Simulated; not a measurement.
Reactions of `S[SiH2]S`.

Program: an electronic-structure code. Geometries: PBE0-D4/def2-TZVP. ΔE: electronic, gas phase. CCSD(T)/CBS adds triple-zeta CCSD(T) − MP2 to the extrapolated MP2 energy (def2 sets, frozen cores). This one scheme is used for every species. def2 core potentials past Kr. For Sn outer-core shells are correlated without core-valence functions, which leaves a few kJ/mol of doubt a bond. One conformer a species, not always the lowest.

**Question.** Order these by ΔE at CCSD(T)/CBS, lowest first. (An estimate is asked.)
A. `S[SiH2]S` + CH₃OH → `CO[SiH2]S` + H₂S
B. `S[SiH2]S` → H₂S + `[SiH]S`
C. `S[SiH2]S` → `SS` + `[SiH2]`
D. `S[SiH2]S` + `C=N` → `C=N[SiH2]S` + H₂S
E. `S[SiH2]S` + `C[SiH](C)CO` → `O[SiH](S)S` + `C[SiH](C)C`
F. `S[SiH2]S` + `[CH3][SnH3]` → `[CH3][SnH2][SiH2]S` + H₂S
G. `S[SiH2]S` + NH₃ → `N[SiH2]S` + H₂S
H. `S[SiH2]S` + `C[SiH](F)CN` → `NC[SiH2]S` + `C[SiH](F)S`

**Answer.** E (-2.32 eV), A (-0.38 eV), H (-0.05 eV), G (+0.07 eV), D (+0.19 eV), F (+0.28 eV), B (+2.29 eV), C (+4.09 eV).

Largest T1 diagnostic: 0.016, for `[SiH]S`.

Wall times of runs on species here: PBE0-D4/def2-TZVP vibrational analysis (15 runs), 0.9 s to 4.1 min each. They ran on 2 to 4 threads of various AMD EPYC, Arm Neoverse and Intel Xeon processors (where recorded), plus one NVIDIA H100 GPU for one of the runs. Some shared hosts and GPUs; development build.
